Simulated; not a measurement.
Reactions of `[CH3][Hf]([F])([F])[F]`.

Gas-phase electronic energies from the program, PBE0-D4/def2-TZVP geometries. CCSD(T)/CBS adds triple-zeta CCSD(T) − MP2 to the extrapolated MP2 energy (def2 sets, frozen cores). This one scheme is used for every species. Functionals use def2-TZVPP. def2 core potentials past Kr. For Ge, Hf, I, Sn outer-core shells are correlated without core-valence functions, which leaves a few kJ/mol of doubt a bond. Scalar relativity is left out up to krypton. One conformer a species, not always the lowest.

```json
{"reaction": "`[CH3][Hf]([F])([F])[F]` + `OCC(F)(F)F` → `FC(F)(F)C[O][Hf]([F])([F])[F]` + CH₄", "CCSD(T)/CBS(def2) (eV)": "-1.84"}
{"reaction": "`[CH3][Hf]([F])([F])[F]` + `[CH3][Ge]([OH])([F])[F]` → `[OH][Hf]([F])([F])[F]` + `[CH3][Ge]([CH3])([F])[F]`", "CCSD(T)/CBS(def2) (eV)": "-1.27"}
{"reaction": "`[CH3][Hf]([F])([F])[F]` + H₂O → `[OH][Hf]([F])([F])[F]` + CH₄", "CCSD(T)/CBS(def2) (eV)": "?"}
{"reaction": "`[CH3][Hf]([F])([F])[F]` + NH₃ → `[NH2][Hf]([F])([F])[F]` + CH₄", "CCSD(T)/CBS(def2) (eV)": "-1.08"}
{"reaction": "`[CH3][Hf]([F])([F])[F]` + `CCNC` → `CC[N](C)[Hf]([F])([F])[F]` + CH₄", "CCSD(T)/CBS(def2) (eV)": "-1.14"}
{"reaction": "`[CH3][Hf]([F])([F])[F]` + `C[Si](C)(O)Cl` → `[F][Hf]([F])([F])[Cl]` + `C[Si](C)(C)O`", "CCSD(T)/CBS(def2) (eV)": "?"}
{"reaction": "`[CH3][Hf]([F])([F])[F]` + `CBCF` → `[CH3][Hf]([CH3])([F])[F]` + `FBCF`", "CCSD(T)/CBS(def2) (eV)": "0.94"}
{"reaction": "`[CH3][Hf]([F])([F])[F]` + `CI` → `[F][Hf]([F])([F])[I]` + `CC`", "CCSD(T)/CBS(def2) (eV)": "?"}
{"reaction": "`[CH3][Hf]([F])([F])[F]` + `C[CH2][Sn][Cl]` → `[CH3][Hf]([F])([F])[Cl]` + `C[CH2][Sn][F]`", "CCSD(T)/CBS(def2) (eV)": "0.54"}
{"reaction": "`[CH3][Hf]([F])([F])[F]` + CH₄ → `[CH3][Hf]([CH3])([F])[F]` + H–F", "CCSD(T)/CBS(def2) (eV)": "2.35"}
```

(1) Fill in the missing values. (Best estimate.)

Largest T1 diagnostic: 0.016, for `[OH][Hf]([F])([F])[F]`.

Answers

(1) Computed: `[CH3][Hf]([F])([F])[F]` + H₂O → `[OH][Hf]([F])([F])[F]` + CH₄: -1.79 eV; `[CH3][Hf]([F])([F])[F]` + `C[Si](C)(O)Cl` → `[F][Hf]([F])([F])[Cl]` + `C[Si](C)(C)O`: -0.78 eV; `[CH3][Hf]([F])([F])[F]` + `CI` → `[F][Hf]([F])([F])[I]` + `CC`: -1.86 eV.

Wall-clock times of runs on species here (2 to 16 atoms): PBE0-D4/def2-TZVPP single point (25 runs), 0.15 to 9 s each on 2 to 4 threads, plus one NVIDIA H100 GPU for 2 of the runs; PBE0-D4/def2-TZVP vibrational analysis (25 runs), 0.8 s to 3.3 min each on 2 to 4 threads, plus one NVIDIA H100 GPU for 4 of the runs. They ran on various AMD EPYC, Arm Neoverse and Intel Xeon processors (where recorded). Some hosts and some GPUs were shared, so the times are rough. The program was a development build.
